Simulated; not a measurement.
Excited configurations of Cf II: one electron is placed in a higher orbital outside [Rn] 5f10. The ground configuration is [Rn] 5f10 7s1. Calculated with a radial shooting solver on a logarithmic mesh with Libxc functionals: Dirac Kohn-Sham, PBE, spin-unpolarised, spherical densities, point nucleus; open shells fill j = l - 1/2 first. Excitation = E - E(ground); binding = E(ion) - E, where the ion is the core of charge +2; n* = 2/sqrt(2 binding) in atomic units, and the quantum defect is n - n*.

| outer orbital | excitation (eV) | binding (eV) | n* | quantum defect | eigenvalue (eV) |
|---|---|---|---|---|---|
| 6d3/2 | 2.635 | 9.692 | 2.370 | 3.630 | -6.099 |
| 6f5/2 | 8.823 | 3.504 | 3.941 | 2.059 | -2.487 |
| 7p1/2 | 3.466 | 8.861 | 2.478 | 4.522 | -6.534 |
| 7d3/2 | 7.695 | 4.632 | 3.428 | 3.572 | -3.479 |
| 7f5/2 | 9.963 | 2.363 | 4.799 | 2.201 | -1.790 |

The Delta-SCF ionisation energy is 12.327 eV (NIST Atomic Spectra Database: 12.0 eV, semi-empirical). Self-interaction in the functional shifts the binding energies and quantum defects, so they are the method's values and not measured ones. Spin polarisation and multiplet splitting are left out, so open shells lie too high by an amount that depends on their filling.

Beside tabulated values, note that spin-unpolarised runs miss the spin-polarisation part of the exchange energy of open shells.

Run times: 7 timed runs behind this took 0.23 to 0.28 s of wall time each (median 0.27 s), on one thread (processor not recorded).
